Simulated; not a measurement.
The structure below was handed to an optimiser as a first guess. [SbHF]+, start shape: linear.

```xyz
3

Sb     0.0000     0.0000     0.0856
H      0.0000     0.0000     1.7643
F      0.0000     0.0000    -1.8498
```
Charge +1, spin multiplicity 1.

Level of theory: PBE-D3(BJ)/def2-TZVP with def2 ECPs, restricted.

After 5 energy evaluations the energy has fallen by 7.01 kcal/mol and the intended bonds are there, in a shape that is linear. The end point (C∞v): saddle of order 2, 1738i, 1738i cm⁻¹. The lowest imaginary mode moves mainly H2. The symmetry of the start probably held the run here.
Displaced along the imaginary mode, the structure relaxes by a further 72.6 kcal/mol and now the bonds are those of the previous point, in a shape that is bent, 93° (now against before: F–Sb 1.88 against 2.04 Å; H–Sb 1.74 against 1.85 Å; sorted bond angles differing by up to 87°). The end point (Cs): minimum.

Final geometry:
Bonds (Å): Sb1–H2 1.737, Sb1–F3 1.879; angles (°): H2–Sb1–F3 92.9.

Bonds are judged by distance (1.2 times the sum of covalent radii, 1.32 for bridging hydrogen, 1.5 where pieces are held stiffly; atoms across a flat four-ring of two O, N, S or halogen bridges, and doubly bridged s-block atoms, are not joined).
